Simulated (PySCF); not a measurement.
C₂H₃O, charge -1, singlet, at a GFN2-xTB geometry (in this run its highest filled SCF level lies above zero, so its values depend strongly on the basis, on diffuse functions most of all); BLYP/cc-pVDZ, TDA run with PySCF.

This input is right and runs as meant.

Here is a job for PySCF.
```python
from pyscf import gto, scf, dft, tdscf

mol = gto.M(
    atom='''
C     0.127583    0.839095   -0.405871
O     0.013057   -0.004490    0.836683
C     0.012670   -0.632532   -0.405193
H    -0.935522    1.248997   -0.582296
H    -0.913411   -1.197667   -0.639897
H     0.902964   -1.254789   -0.604892
''',
    basis='cc-pvdz',
    charge=-1,
    spin=0,
    verbose=4,
)

mf = dft.RKS(mol)
mf.xc = 'blyp'
mf.kernel()
td = mf.TDA()
td.nstates = 5
td.kernel()
td.analyze()
```

It converges to -153.05557 Eh.

Edit:
```diff
 td.nstates = 5
+td.max_cycle = 1
 td.kernel()
```

Q: What does the program do after this edit?

A: td.max_cycle is too small. The run doesn't converge: `TD-SCF states [0, 1, 2, 3, 4] not converged.`.

Edit:
```diff
 ''',
-    basis='cc-pvdz',
+    basis='sto-3g',
     charge=-1,
```

Q: What happens when this is run?

A: A minimal basis was used for excited states. The run ends without an error and gives excitation energies of 7.04, 8.50, 8.86, 9.53, 10.02 eV, where the correct input gives 3.15, 4.22, 5.20, 5.80, 6.17 eV.

Edit:
```diff
 td.nstates = 5
+td.analyze()
 td.kernel()
-td.analyze()
```

Q: What does the program do after this edit?

A: td.analyze() was called ahead of td.kernel(). The run stops with an error: `TypeError: unsupported operand type(s) for *: 'NoneType' and 'float'`.
